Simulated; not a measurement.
Ts, 117 electrons, occupied as [Rn] 5f14 6d10 7s2 7p5 (a chosen configuration; the ground configuration is not known).

Method: scalar-relativistic Kohn-Sham, r2SCAN, spin-polarised, spherical densities, finite nucleus; open shells are filled with parallel spins first (spin-orbit coupling, left out, can overturn this in heavy ions); meta-GGA in the generalised Kohn-Sham scheme; Fermi nuclear charge, rms radius 6.13 fm (estimated from 0.836 A^(1/3) + 0.57 fm); computed with a radial shooting solver on a logarithmic mesh with Libxc functionals.

Energy parts (eV):
total: -1439365.85
kinetic: 1989575.85
electron-nucleus: -3911227.66
Hartree: 502481.53
exchange-correlation: -20195.58

Orbitals (lengths in bohr, moments of r in powers of bohr; <r^-3> diverges for s and p1/2):
orbital  occ.  eigenvalue (eV)      <r^2>  <r^-3>      <r^4>
1s up       1        -217488.6  0.0001192       -  4.633e-08
1s down     1        -217488.6  0.0001192       -  4.633e-08
2s up       1        -45368.69   0.001722       -  5.444e-06
2s down     1        -45368.69   0.001722       -  5.444e-06
2p up       3        -32884.56   0.001900  144600  7.371e-06
2p down     3        -32884.56   0.001900  144600  7.371e-06
3s up       1        -12326.14    0.01133       -  0.0001964
3s down     1        -12326.14    0.01133       -  0.0001964
3p up       3        -9011.519    0.01422   38900  0.0003176
3p down     3        -9011.513    0.01422   38890  0.0003176
3d up       5        -7184.339    0.01229    3162  0.0002618
3d down     5        -7184.333    0.01229    3162  0.0002618
4s up       1        -3623.416    0.05055       -   0.003641
4s down     1        -3623.405    0.05055       -   0.003641
4p up       3        -2552.006    0.06614   11540   0.006311
4p down     3        -2551.996    0.06614   11540   0.006311
4d up       5        -1855.738    0.07165   891.0   0.007739
4d down     5        -1855.727    0.07165   891.0   0.007739
4f up       7        -1235.103    0.06411   208.4   0.006850
4f down     7        -1235.091    0.06411   208.4   0.006850
5s up       1        -993.4931     0.1930       -    0.05142
5s down     1        -993.4618     0.1930       -    0.05142
5p up       3        -635.3189     0.2645    3374    0.09778
5p down     3        -635.2956     0.2645    3374    0.09777
5d up       5        -376.4745     0.3346   235.6     0.1622
5d down     5        -376.4484     0.3346   235.6     0.1621
5f up       7        -142.2105     0.4509   43.09     0.3255
5f down     7        -142.1745     0.4508   43.10     0.3255
6s up       1        -208.6749     0.7563       -     0.7929
6s down     1        -208.6055     0.7565       -     0.7936
6p up       3        -105.2713      1.177   762.7      1.970
6p down     3        -105.2447      1.177   762.1      1.967
6d up       5         -32.0878      2.079   37.17      6.784
6d down     5         -31.9913      2.061   37.38      6.623
7s up       1         -25.5586      3.995       -      23.67
7s down     1         -25.0495      3.933       -      22.92
7p up       3          -6.7375      9.080   81.15      132.1
7p down     2          -5.9612      9.350   80.29      143.3

The highest occupied level is 7p down at -5.961 eV. Summed over all electrons, <r^2> = 97.13 bohr^2, which gives a Langevin (diamagnetic) susceptibility term of -76.9 x 10^-6 cm^3/mol. The electron density at the nucleus is 6.515e+07 e/bohr^3 (large components only). Spin moment in Bohr magnetons: 1. The spin density at the nucleus is -120.6 e/bohr^3 (1s -3.8, 2s 2.5, 3s 2.1, 4s 1.1, 5s 1.6, 6s 3.1, 7s -127.2). The density falls to 0.001 e/bohr^3 at r = 4.84 bohr.

Run time: the calculation behind this needed 0.3 s on one thread (processor not recorded).
